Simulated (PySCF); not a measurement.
Compound: InMe2(malonaldehydate), C5H9InO2.
Geometry (PBE0-D3(BJ)/def2-SVP, Å), atoms numbered from 1 in this order:
```
atom  x, y, z in Å
In1    0.847   -0.022    0.613
C2     0.240   -0.057    2.670
H3    -0.848    0.088    2.724
H4     0.737    0.738    3.244
H5     0.493   -1.027    3.122
C6     2.603   -0.049   -0.620
H7     2.299   -0.159   -1.671
H8     3.261   -0.886   -0.347
H9     3.163    0.890   -0.508
O10   -0.438    1.510   -0.318
C11   -1.446    1.301   -1.043
C12   -1.998    0.074   -1.433
C13   -1.511   -1.189   -1.069
O14   -0.517   -1.466   -0.348
H15   -1.961    2.209   -1.419
H16   -2.882    0.104   -2.072
H17   -2.072   -2.060   -1.465
```

Computed with PBE0-D3(BJ)/def2-SVP geometry optimisation, gas phase, def2 core potentials past Kr in PySCF.

**Question.** Which atoms are bound to In1, and at what distances?

**Answer.** 4 atoms: C6 2.145 Å, C2 2.145 Å, O10 2.206 Å, O14 2.207 Å. The nearest atom not counted as bound is H7, at 2.71 Å (others tie with it).

**Question.** List the angles at In1.

**Answer.** 
| angle | degrees | distance of the outer atoms (Å) |
| --- | --- | --- |
| C2–In1–C6 | 141.5 | 4.05 |
| C2–In1–O10 | 104.5 | 3.44 |
| C6–In1–O14 | 104.3 | 3.44 |
| C6–In1–O10 | 104.1 | 3.43 |
| C2–In1–O14 | 103.4 | 3.42 |
| O10–In1–O14 | 84.9 | 2.98 |

**Question.** Describe the arrangement about In1 in numbers.

**Answer.** Angles from 84.9° to 141.5°; τ4 = (360° − α − β)/141° = 0.81 with α and β the two widest (0 for a square, 1 for a tetrahedron).

**Question.** What are the other bond lengths?

**Answer.** C2–H3 and 5 like bonds 1.099 Å; O10–C11, C13–O14 1.259 Å; C11–C12, C12–C13 1.402 Å; C11–H15, C13–H17 1.109 Å; C12–H16 1.091 Å.

**Question.** Give some angles away from the centre.

**Answer.** In1–O10–C11 126.4°, O10–C11–C12 128.4°, C11–C12–C13 125.5°.

**Question.** What are the rotational constants (commonest isotopes, rigid rotor)?

**Answer.** A = 1992, B = 996.7, C = 972.3 MHz: a near-prolate asymmetric top.

Point group: C2 (tolerance 0.08 Å). Charge 0, singlet. No frequency check.

One conformer stands for the species.

Cost: the PBE0-D3(BJ)/def2-SVP geometry optimisation behind this (17 atoms in its input) took 2.8 min (wall time) on one thread of Arm Neoverse V1, with a peak memory of 0.7 GiB. The host was shared with other jobs, which can slow a run.
